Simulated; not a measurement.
A set of 12 reactions (ligand exchange), with CCSD(T)/CBS values in kJ/mol:

```json
{"reaction": "`O[SiH2][Se][SiH3]` + `S[SiH2]Cl` → `O[SiH2]S[SiH2]Cl` + `[SiH3][SeH]`", "ΔE": "-0.9"}
{"reaction": "`C[N](C)[InH][Br]` + CH₃OH → `C[O][InH][Br]` + `CNC`", "ΔE": "-11.2"}
{"reaction": "`C[S][Al]([F])[Cl]` + NH₃ → `C[S][Al]([NH2])[F]` + HCl", "ΔE": "70.9"}
{"reaction": "`FB[O][GeH3]` + `C[Si](C)(C)O` → `C[Si](C)(C)OBF` + `[OH][GeH3]`", "ΔE": "-1.3"}
{"reaction": "`B[SiH2][SbH][CH3]` + `N[SiH2]CO` → `BN[SiH2]CO` + `[CH3][SbH][SiH3]`", "ΔE": "-108.9"}
{"reaction": "`[OH][Al]([F])[Br]` + H–F → `[OH][Al]([F])[F]` + HBr", "ΔE": "-18.4"}
{"reaction": "`O[SiH2][SiH2]CF` + H₂Te → `O[SiH2][TeH]` + `FC[SiH3]`", "ΔE": "-75.8"}
{"reaction": "`C[O][GeH]([OH])[F]` + CH₃NH₂ → `C[NH][GeH]([F])[O]C` + H₂O", "ΔE": "18.6"}
{"reaction": "`[NH2][GaH][CH]=O` + `O[SiH2]O` → `[NH2][GaH][O][SiH2]O` + `C=O`", "ΔE": "-104.3"}
{"reaction": "`C[S][Al]([F])[Cl]` + HCl → `[F][Al]([Cl])[Cl]` + CH₃SH", "ΔE": "-47.7"}
{"reaction": "`[SH][Al]([Cl])[Cl]` + H–F → `[F][Al]([Cl])[Cl]` + H₂S", "ΔE": "-60.9"}
{"reaction": "`O[SiH](O)C[SiH](O)Cl` + `N[SiH](O)Cl` → `O[Si@@H](Cl)N[Si@@H](O)Cl` + `C[SiH](O)O`", "ΔE": "-41.2"}
```

Gas-phase electronic energies from the program, PBE0-D4/def2-TZVP geometries. CCSD(T)/CBS is the MP2 limit (def2-TZVPP, def2-QZVPP) plus CCSD(T) − MP2 in def2-TZVPP, frozen cores. This one scheme is used for every species. Functionals use def2-TZVPP. B3LYP here is the variant with VWN-RPA as its local correlation; programs differ in this. Elements past krypton have def2 core potentials. For Br, Ga, Ge, In, Sb, Se, Te outer-core shells are correlated without core-valence functions, which leaves a few kJ/mol of doubt a bond. Scalar relativity is left out up to krypton. One conformer a species, not always the lowest. Close contacts that the SMILES don't draw, and that count in the energies: H···B 1.38 Å in `B[SiH2][SbH][CH3]`.

Task: Give the mean, mean absolute and largest difference (level minus CCSD(T)/CBS, kJ/mol) for: r2SCAN-D4, PBE0-D4, B3LYP-D4, B2PLYP, PBE, r2SCAN, B3LYP, HF/def2-TZVPP, MP2/def2-TZVPP, CCSD(T)/def2-TZVPP, HF/def2-QZVPP, HF/CBS(def2), MP2/CBS(def2), CCSD/CBS(def2). (Estimate.)

Result: the program gave:
| level | mean | mean absolute | largest |
| --- | --- | --- | --- |
| r2SCAN-D4 | 1.7 | 4.3 | 14.8 |
| PBE0-D4 | 4.6 | 5.4 | 17.4 |
| B3LYP-D4 | -1.9 | 4.3 | -11.8 |
| B2PLYP | -2.8 | 5.1 | -13.8 |
| PBE | 6.1 | 7.8 | 26.3 |
| r2SCAN | 1.6 | 4.6 | 14.2 |
| B3LYP | -3.0 | 7.9 | -18.5 |
| HF/def2-TZVPP | -12.7 | 16.3 | -85.4 |
| MP2/def2-TZVPP | -0.4 | 2.4 | -7.0 |
| CCSD(T)/def2-TZVPP | -0.7 | 2.9 | -6.9 |
| HF/def2-QZVPP | -13.7 | 17.2 | -85.9 |
| HF/CBS(def2) | -13.8 | 17.3 | -85.9 |
| MP2/CBS(def2) | 0.3 | 3.5 | -13.1 |
| CCSD/CBS(def2) | -2.0 | 2.3 | -11.9 |

The largest T1 diagnostic in the set is 0.016, for `[NH2][GaH][CH]=O` (customary mark 0.02).

CCSD(T)/CBS is a level of theory with its own doubt, and the functionals carry their triple-zeta basis error, so these figures describe this set and don't rank the functionals.

Wall times of runs on species here (2 to 17 atoms): PBE0-D4/def2-TZVPP single point (44 runs), 0.15 to 15 s each on 2 to 4 threads, plus one NVIDIA H100 GPU for 5 of the runs; B3LYP-D4/def2-TZVPP single point (44 runs), 0.25 to 15 s each on 2 to 4 threads, plus one NVIDIA H100 GPU for 5 of the runs; CCSD(T)/def2-QZVPP single point (13 runs), 0.75 to 87 s each on 2 to 4 threads, plus one NVIDIA H100 GPU for one of the runs; CCSD(T)/def2-TZVPP single point (44 runs), 0.25 s to 7.9 min each on 2 to 4 threads, plus one NVIDIA H100 GPU for 10 of the runs; PBE0-D4/def2-TZVP relaxation (43 runs), 0.6 s to 4.9 min each on 2 to 4 threads, plus one NVIDIA H100 GPU for 8 of the runs; PBE0-D4/def2-TZVP vibrational analysis (33 runs), 0.8 s to 3.1 min each on 2 to 4 threads, plus one NVIDIA H100 GPU for 2 of the runs. They ran on various AMD EPYC, Arm Neoverse and Intel Xeon processors (where recorded). Some hosts and some GPUs were shared, and the program was a development build.
